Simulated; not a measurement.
Og, 118 electrons, occupied as [Rn] 5f14 6d10 7s2 7p6 (a chosen configuration; the ground configuration is not known).

All-electron calculation, scalar-relativistic Kohn-Sham, LDA (Slater exchange, Perdew-Wang correlation), spin-polarised, spherical densities, finite nucleus; Fermi nuclear charge, rms radius 6.14 fm (estimated from 0.836 A^(1/3) + 0.57 fm); hard spherical wall at 3.5 bohr. Program: a radial shooting solver on a logarithmic mesh with Libxc functionals.

Energy parts (hartree):
| part | energy |
|---|---|
| total | -54129.4658 |
| kinetic | 75502.5772 |
| electron-nucleus | -147788.4049 |
| Hartree | 18887.9779 |
| exchange-correlation | -731.6160 |

Orbitals (lengths in bohr, moments of r in powers of bohr; <r^-3> diverges for s and p1/2):
[
 {"orbital": "1s", "occ.": "2", "eigenvalue (hartree)": "-8177.202", "<r^-3>": "-"},
 {"orbital": "2s", "occ.": "2", "eigenvalue (hartree)": "-1711.646", "<r^-3>": "-"},
 {"orbital": "2p", "occ.": "6", "eigenvalue (hartree)": "-1231.734", "<r^-3>": "150800"},
 {"orbital": "3s", "occ.": "2", "eigenvalue (hartree)": "-464.8273", "<r^-3>": "-"},
 {"orbital": "3p", "occ.": "6", "eigenvalue (hartree)": "-337.7919", "<r^-3>": "40660"},
 {"orbital": "3d", "occ.": "10", "eigenvalue (hartree)": "-269.2333", "<r^-3>": "3267"},
 {"orbital": "4s", "occ.": "2", "eigenvalue (hartree)": "-136.5254", "<r^-3>": "-"},
 {"orbital": "4p", "occ.": "6", "eigenvalue (hartree)": "-95.52501", "<r^-3>": "12080"},
 {"orbital": "4d", "occ.": "10", "eigenvalue (hartree)": "-69.53263", "<r^-3>": "922.1"},
 {"orbital": "4f", "occ.": "14", "eigenvalue (hartree)": "-46.49944", "<r^-3>": "216.3"},
 {"orbital": "5s", "occ.": "2", "eigenvalue (hartree)": "-37.43167", "<r^-3>": "-"},
 {"orbital": "5p", "occ.": "6", "eigenvalue (hartree)": "-23.54564", "<r^-3>": "3614"},
 {"orbital": "5d", "occ.": "10", "eigenvalue (hartree)": "-13.86549", "<r^-3>": "248.2"},
 {"orbital": "6s", "occ.": "2", "eigenvalue (hartree)": "-7.65961", "<r^-3>": "-"},
 {"orbital": "5f", "occ.": "14", "eigenvalue (hartree)": "-5.17727", "<r^-3>": "45.66"},
 {"orbital": "6p", "occ.": "6", "eigenvalue (hartree)": "-3.63438", "<r^-3>": "835.0"},
 {"orbital": "6d", "occ.": "10", "eigenvalue (hartree)": "-0.87509", "<r^-3>": "40.22"},
 {"orbital": "7s", "occ.": "2", "eigenvalue (hartree)": "-0.61285", "<r^-3>": "-"},
 {"orbital": "7p", "occ.": "6", "eigenvalue (hartree)": "0.27538", "<r^-3>": "166.9"},
 {"orbital": "6f", "occ.": "0", "eigenvalue (hartree)": "0.95996", "<r^-3>": "3.037"},
 {"orbital": "7d", "occ.": "0", "eigenvalue (hartree)": "1.18113", "<r^-3>": "17.49"}
]

The highest occupied level is 7p at 7.494 eV. The density falls to 0.001 e/bohr^3 at r = 3.34 bohr. The electron density at the nucleus is 7.147e+07 e/bohr^3 (large components only).

The calculation behind this took 0.33 s of wall time on one thread (processor not recorded).
